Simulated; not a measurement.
Reactions of C2H5BO2 (`COBC=O`).

Computed with an electronic-structure code on PBE0-D4/def2-TZVP structures; ΔE is electronic, products minus reactants. CCSD(T)/CBS adds triple-zeta CCSD(T) − MP2 to the extrapolated MP2 energy (def2 sets, frozen cores). This one scheme is used for every species. Functionals use def2-TZVPP. Elements past krypton have def2 core potentials. For Br, Ge, Sn outer-core shells are correlated without core-valence functions, which leaves a few kJ/mol of doubt a bond. Scalar relativity is left out up to krypton. One conformer a species, not always the lowest.

| reaction | r2SCAN-D4 (kJ/mol) | MP2/CBS(def2) (kJ/mol) |
| --- | --- | --- |
| `COBC=O` + `CO[SiH](F)C#N` → `BC=O` + `CO[Si](F)(C#N)OC` | 25 | 33 |
| `COBC=O` + `[GeH3][GeH3]` → `O=C[BH][GeH3]` + `C[O][GeH3]` | 159 | 166 |
| `COBC=O` + `[SiH3]Cl` → `BOC` + `O=C[SiH2]Cl` | 15 | 15 |
| `COBC=O` + `[CH3][Al]([NH2])[NH2]` → `CBC=O` + `C[O][Al]([NH2])[NH2]` | 14 | 17 |
| `COBC=O` + H₂S → `COBS` + `C=O` | -79 | -80 |
| `COBC=O` + H₂ → `BOC` + `C=O` | -17 | -19 |
| `COBC=O` + `N=C(O)Br` → `COBO` + `N=C(Br)C=O` | -186 | -191 |
| `COBC=O` + `[F][Sn]([F])([F])[Br]` → `O=CBBr` + `C[O][Sn]([F])([F])[F]` | 144 | 140 |

**Question.** Give the CCSD(T)/CBS values in the same order. (Estimate.)

**Answer.** The program gave: 36, 167, 17, 20, -74, -20, -186, 143 kJ/mol.

Largest T1 diagnostic: 0.021, for `BC=O`.

Wall times of runs on species here (2 to 14 atoms): PBE0-D4/def2-TZVPP single point (23 runs), 0.05 to 24 s each on 2 to 4 threads, plus one NVIDIA H100 GPU for one of the runs; PBE0-D4/def2-TZVP vibrational analysis (22 runs), 0.15 s to 5.1 min each on 2 to 4 threads. They ran on various AMD EPYC and Arm Neoverse processors (where recorded). Some hosts and some GPUs were shared with other jobs. The program was a development build.
